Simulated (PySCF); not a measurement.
Compound: Cu(AsH3)(vinyl), C₂H₆AsCu (singlet state).
Structure used (PBE0-D3(BJ)/def2-SVP), in Å, numbered top down from 1:
```xyz
10
C2H6AsCu angstrom
Cu    -0.0689   -0.3303    0.1498
As    -0.0803   -0.3552    2.4717
H      1.1908   -0.1043    3.2519
H     -0.5052   -1.5994    3.2191
H     -0.9513    0.6179    3.2346
C     -0.0564   -0.3067   -1.7545
C      0.2155    0.7609   -2.5226
H     -0.2926   -1.2251   -2.3186
H      0.4676    1.7441   -2.1040
H      0.2055    0.7214   -3.6229
```

The computed photoelectron lines, unassigned: C 1s: 288.45 (area 1), 288.88 (area 1) eV; Cu 2p3/2: 937.69 eV.

The calculation used PySCF 2.14.0, delta-SCF UKS SCAN, pcX-2 on the ionised atom (unc-x2c-TZVPall on a metal), pcseg-1 elsewhere, spin-free X2C. Isolated species at its PBE0-D3(BJ)/def2-SVP geometry, gas phase. Metal 2p energies of this one-determinant scheme are less reliable than its 1s energies.

Q: Which carbon gives which C 1s line?

A: 288.45 eV: C6 (carbon bonded to C, Cu and H); 288.88 eV: C7 (carbon bonded to C and 2 H). The listed C 1s values span 0.43 eV, from C6 (bonded to C, H and Cu) to C7 (bonded to C and 2 H).

Bonded neighbours of each site: Cu1: C and As; C6: C, H and Cu; C7: C and 2 H.

Q: Which photon energy gives electrons from C 1s of C6 a kinetic energy of 150 eV, and what is their de Broglie wavelength?

A: hν = 288.45 + 150 = 438.45 eV, recoil neglected; λ = 12.264 Å/√(E/eV) = 1.00 Å.

Spin contamination (⟨S²⟩ against 0.75 for a pure doublet) is marked for C 1s of C6 (0.86), which makes this value less certain. Spin–orbit and ligand-field terms were added within each 2p shell after the spin-free SCF. 2p1/2 minus 2p3/2 (ligand field included): Cu 20.66 eV. Satellites of the metal's 2p lines aren't described. No level of arsenic is listed.

The PySCF run behind this (10 atoms in its input) took 21 s on one thread of Arm Neoverse V2, with a peak memory of 0.57 GiB. The host was shared with other jobs.
